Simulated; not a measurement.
Results of a calculation; reference values are marked as such.
Ru V, configuration [Kr] 4d4 (the NIST ground configuration).

Level of theory: Dirac Kohn-Sham, PBE, spin-unpolarised, spherical densities, finite nucleus; open shells are shared between the two j in proportion to 2j + 1; Fermi nuclear charge, rms radius 4.4809 fm (a radial shooting solver on a logarithmic mesh with Libxc functionals).

Energy parts (eV):
| part | energy |
|---|---|
| total | -123206.833 |
| kinetic | 128215.191 |
| electron-nucleus | -295984.326 |
| Hartree | 48154.523 |
| exchange-correlation | -3592.221 |

Orbitals (lengths in bohr, moments of r in powers of bohr; <r^-3> diverges for s and p1/2; r(max) is where P^2 peaks):
orbital,occ.,eigenvalue (eV),<r^-3>,<r^4>,<r^2>,r(max),small-component weight
1s1/2,2,-21977.92,-,5.909e-06,0.001510,0.02171,2.58e-02
2s1/2,2,-3204.751,-,0.001074,0.02495,0.1230,5.34e-03
2p1/2,2,-2965.245,-,0.0007079,0.01876,0.09548,5.35e-03
2p3/2,4,-2834.329,2801,0.0008015,0.02011,0.09947,5.16e-03
3s1/2,2,-607.6152,-,0.05305,0.1854,0.3617,1.46e-03
3p1/2,2,-514.7141,-,0.05387,0.1821,0.3485,1.40e-03
3p3/2,4,-492.4828,482.7,0.05961,0.1918,0.3580,1.35e-03
3d3/2,4,-328.1263,72.13,0.05822,0.1746,0.2994,1.24e-03
3d5/2,6,-323.7921,68.43,0.06014,0.1777,0.3022,1.22e-03
4s1/2,2,-127.0300,-,1.922,1.137,0.9102,3.58e-04
4p1/2,2,-98.8279,-,2.678,1.320,0.9579,3.11e-04
4p3/2,4,-95.2435,78.09,2.949,1.386,0.9813,2.99e-04
4d3/2,1.6,-52.1441,7.804,7.944,2.168,1.139,1.98e-04
4d5/2,2.4,-51.6852,7.382,8.181,2.201,1.148,1.96e-04

The highest occupied level is 4d5/2 at -51.685 eV. For comparison, the ionisation energy in NIST's Atomic Spectra Database is 59 eV (theoretical). In exact Kohn-Sham theory the highest level is minus the ionisation energy, but local and semilocal functionals leave it too shallow, through self-interaction and a potential that decays too fast; potentials with the right tail come closer.

Beside tabulated values, note that spin-unpolarised runs miss the spin-polarisation part of the exchange energy of open shells.

Cost: the run behind this took 0.08 s on one thread (processor not recorded).
